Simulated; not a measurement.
def2 core potentials replace the inner electrons of In.

# In11P11H28 rod of 4 cages (charge 0, multiplicity 1)

Method: PBE-D3(BJ)/def2-SVP.

The HOMO is -5.15 eV and the dipole moment comes out as 22.07 D. The LUMO comes out as -2.83 eV and the HOMO–LUMO gap comes out as 2.32 eV. The vertical ionisation energy (Delta-SCF) is 6.73 eV. The total energy is -5860.6838 Ha.

Bonded distances (Å): In1–P2 2.573, In1–P3 2.529, In1–P4 2.722, In1–H23 1.740, P2–In5 2.692, P2–In7 2.543, P2–H24 1.435, P3–In6 2.678, P3–In8 2.529, P3–In9 2.583, P4–In10 2.524, P4–In11 2.567, P4–H25 1.436, In5–P12 2.603, In5–H26 1.743, In5–H27 1.746, In6–P12 2.619, In6–H28 1.746, In6–H29 1.746, In7–P13 2.543, In7–P14 2.735, In7–H30 1.736, In8–P13 2.572, In8–P15 2.723, In8–H31 1.740, In9–P16 2.744, In9–H32 1.741, In9–H33 1.741, In10–P14 2.563, In10–P15 2.523, In10–P19 2.655, In11–P16 2.546, In11–P20 2.714, In11–H34 1.735, P12–In17 2.603, P12–H35 1.437, P13–In17 2.693, P13–H36 1.435, P14–H37 1.433, P14–H38 1.433, P15–In18 2.566, P15–H39 1.436, P16–In18 2.546, P16–H40 1.435, In17–H41 1.743, In17–H42 1.746, In18–P22 2.715, In18–H43 1.735, P19–In21 2.613, P19–H44 1.432, P19–H45 1.432, P20–In21 2.591, P20–H46 1.433, P20–H47 1.433, In21–P22 2.591, In21–H48 1.730, P22–H49 1.433, P22–H50 1.433. Angles (°): P2–In1–P3 109.3, P2–In1–P4 106.8, P2–In1–H23 114.7, P3–In1–P4 101.6, P3–In1–H23 121.0, P4–In1–H23 101.2, In1–P2–In5 110.0, In1–P2–In7 119.9, In1–P2–H24 106.2, In5–P2–In7 106.5, In5–P2–H24 109.0, In7–P2–H24 104.8, In1–P3–In6 103.8, In1–P3–In8 117.2, In1–P3–In9 112.8, In6–P3–In8 104.5, In6–P3–In9 104.0, In8–P3–In9 112.8, In1–P4–In10 110.5, In1–P4–In11 111.6, In1–P4–H25 113.8, In10–P4–In11 110.8, In10–P4–H25 104.1, In11–P4–H25 105.7, P2–In5–P12 93.4, P2–In5–H26 104.6, P2–In5–H27 103.5, P12–In5–H26 111.5, P12–In5–H27 111.2, H26–In5–H27 126.5, P3–In6–P12 100.7, P3–In6–H28 104.1, P3–In6–H29 104.5, P12–In6–H28 109.0, P12–In6–H29 109.0, H28–In6–H29 126.3, P2–In7–P13 104.6, P2–In7–P14 101.8, P2–In7–H30 121.5, P13–In7–P14 101.9, P13–In7–H30 121.5, P14–In7–H30 101.8, P3–In8–P13 109.3, P3–In8–P15 101.6, P3–In8–H31 121.1, P13–In8–P15 106.8, P13–In8–H31 114.7, P15–In8–H31 101.1, P3–In9–P16 100.3, P3–In9–H32 110.9, P3–In9–H33 111.0, P16–In9–H32 100.0, P16–In9–H33 100.3, H32–In9–H33 128.7, P4–In10–P14 109.3, P4–In10–P15 110.0, P4–In10–P19 110.2, P14–In10–P15 109.2, P14–In10–P19 107.6, P15–In10–P19 110.5, P4–In11–P16 102.6, P4–In11–P20 103.7, P4–In11–H34 118.9, P16–In11–P20 107.4, P16–In11–H34 120.8, P20–In11–H34 101.8, In5–P12–In6 117.4, In5–P12–In17 116.3, In5–P12–H35 100.0, In6–P12–In17 117.5, In6–P12–H35 99.9, In17–P12–H35 100.0, In7–P13–In8 119.8, In7–P13–In17 106.8, In7–P13–H36 104.9, In8–P13–In17 109.7, In8–P13–H36 106.2, In17–P13–H36 108.9, In7–P14–In10 116.2, In7–P14–H37 115.5, In7–P14–H38 115.4, In10–P14–H37 105.0, In10–P14–H38 105.1, H37–P14–H38 97.3, In8–P15–In10 110.5, In8–P15–In18 111.7, In8–P15–H39 113.6, In10–P15–In18 110.8, In10–P15–H39 104.0, In18–P15–H39 105.8, In9–P16–In11 110.8, In9–P16–In18 111.5, In9–P16–H40 109.3, In11–P16–In18 117.8, In11–P16–H40 103.3, In18–P16–H40 103.3, P12–In17–P13 93.4, P12–In17–H41 111.4, P12–In17–H42 111.2, P13–In17–H41 104.4, P13–In17–H42 103.7, H41–In17–H42 126.6, P15–In18–P16 102.4, P15–In18–P22 104.1, P15–In18–H43 118.9, P16–In18–P22 107.1, P16–In18–H43 121.0, P22–In18–H43 101.8, In10–P19–In21 120.1, In10–P19–H44 110.3, In10–P19–H45 110.1, In21–P19–H44 108.3, In21–P19–H45 108.1, H44–P19–H45 97.6, In11–P20–In21 127.1, In11–P20–H46 109.9, In11–P20–H47 109.5, In21–P20–H46 105.2, In21–P20–H47 104.1, H46–P20–H47 96.6, P19–In21–P20 96.4, P19–In21–P22 96.5, P19–In21–H48 118.0, P20–In21–P22 97.1, P20–In21–H48 121.6, P22–In21–H48 121.6, In18–P22–In21 127.3, In18–P22–H49 110.1, In18–P22–H50 109.2, In21–P22–H49 105.3, In21–P22–H50 104.0, H49–P22–H50 96.6.
